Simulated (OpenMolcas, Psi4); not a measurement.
## A ladder of methods for C2H4AlCl (SMILES C=[CH][AlH][Cl])

C2H4AlCl: 8 atoms, total charge 0, spin state singlet. SMILES: `C=[CH][AlH][Cl]`. The shape is that of a PBE0-D4/def2-TZVP optimisation. This is one conformer, not always the lowest.

Quantity: the HOMO–LUMO gap, in eV. The values are calculated.

```csv
level,kind,program,value (eV),CPU time
SVWN5/def2-SVP,LDA,OpenMolcas,4.31,-
BLYP/def2-SVP,GGA,OpenMolcas,4.51,-
PBE-D3(BJ)/def2-SVP (density fitting),GGA,Psi4,4.48,7 s
M06-L/def2-SVP,meta-GGA,OpenMolcas,5.08,-
r2SCAN/def2-SVP,meta-GGA,OpenMolcas,5.01,-
BHLYP/def2-SVP,global hybrid,OpenMolcas,8.46,-
M06-2X/def2-SVP,hybrid meta-GGA,OpenMolcas,8.51,-
B2PLYP/def2-SVP,double hybrid,OpenMolcas,8.66,-
```

The values span 4.31 to 8.66 eV. Orbital gaps aren't excitation energies, and those of double hybrids come from the SCF part alone; they tend to grow with the share of exact exchange. CPU times are rough (shared hosts, several kinds of processor): they show what a rung costs within a factor of a few.

Hardware used for the timed runs behind this: one thread of Intel Xeon 6975P-C (Granite Rapids) or Intel Xeon Platinum 8259CL (Skylake/Cascade Lake). The machines were shared with other jobs.
